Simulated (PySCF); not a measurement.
Basis and Hamiltonian dependence of the ionisation energy of Po²⁺

Po²⁺ [Xe] 4f14 5d10 6s2 6p2 (3P) → Po³⁺ [Xe] 4f14 5d10 6s2 6p1 (2P). Calculated with PySCF 2.14 from differences of total energies of unrestricted determinants, without spin-orbit coupling. Values in eV.

| basis | Hamiltonian | functions | UHF | r2SCAN | PBE0 | MP2 (valence) | CCSD(T) (valence) | CCSD(T) (valence and next inner shell) |
| --- | --- | --- | --- | --- | --- | --- | --- | --- |
| cc-pVDZ-PP with ECP60MDF | ECP | 23 | 25.551 | n/a | n/a | 25.727 | 25.760 | n/a |
| def2-TZVP with the def2 core potential (60 electrons) | ECP | 50 | 25.603 | n/a | n/a | 25.879 | 25.930 | n/a |
| def2-TZVPPD with the def2 core potential (60 electrons) | ECP | 59 | 25.603 | 26.276 | 26.185 | 25.880 | 25.931 | 26.052 |
| aug-cc-pVTZ-PP with one added diffuse shell each of d, f type with ECP60MDF | ECP | 67 | 25.601 | 26.274 | 26.185 | 25.877 | 25.928 | n/a |
| x2c-TZVPPall | spin-free X2C | 83 | 25.652 | 26.324 | 26.246 | 25.919 | 25.968 | 26.094 |
| aug-cc-pVTZ-DK3 | spin-free X2C | 84 | 25.635 | 26.288 | 26.207 | 25.912 | 25.961 | n/a |
| def2-QZVPPD with the def2 core potential (60 electrons) | ECP | 91 | 25.602 | 26.271 | 26.181 | 25.918 | 25.967 | n/a |
| aug-cc-pVQZ-PP with ECP60MDF | ECP | 92 | 25.603 | 26.272 | 26.182 | 25.919 | 25.967 | n/a |
| ANO-RCC-VTZP | spin-free X2C | 93 | 25.674 | 26.331 | 26.252 | 25.966 | 26.016 | 26.226 |
| aug-cc-pwCVTZ-PP with ECP60MDF | ECP | 96 | 25.602 | 26.276 | 26.181 | 25.898 | 25.950 | n/a |
| aug-cc-pVQZ-DK3 | spin-free X2C | 118 | 25.628 | n/a | n/a | 25.940 | 25.988 | n/a |
| aug-cc-pwCVTZ-DK3 | spin-free X2C | 125 | 25.628 | 26.295 | 26.206 | 25.921 | 25.972 | n/a |
| x2c-QZVPPall | spin-free X2C | 142 | 25.629 | 26.289 | 26.206 | 25.940 | n/a | n/a |
| aug-cc-pwCVQZ-PP with ECP60MDF | ECP | 169 | 25.599 | 26.272 | 26.179 | 25.925 | n/a | n/a |

Extrapolation of CCSD(T) (valence) from aug-cc-pVTZ-DK3 and aug-cc-pVQZ-DK3: the correlation parts are 0.326 and 0.359 eV; with the X⁻³ form and unrounded values, (4³ × 0.359 − 3³ × 0.326)/(4³ − 3³) = 0.384 eV, and adding the Hartree-Fock value 25.628 eV of the larger basis gives 26.012 eV.

Extrapolation of MP2 (valence) from aug-cc-pwCVTZ-PP with ECP60MDF and aug-cc-pwCVQZ-PP with ECP60MDF: the correlation parts are 0.296 and 0.326 eV; with the X⁻³ form and unrounded values, (4³ × 0.326 − 3³ × 0.296)/(4³ − 3³) = 0.348 eV, and adding the Hartree-Fock value 25.599 eV of the larger basis gives 25.947 eV.

Frozen in the all-electron rows: valence: [Xe] 4f14 5d10; valence and next inner shell: [Kr] 4d10 4f14; with a core potential, the same shells as far as they lie outside it.

Spin-orbit coupling is strong in these open shells (close to jj coupling), so the scalar numbers refer to model states.

Between the lowest levels the reference is 27.3 ± 0.7 eV (semi-empirical (NIST evaluation); NIST Atomic Spectra Database, ionization energies); it includes spin-orbit coupling, which these numbers lack.
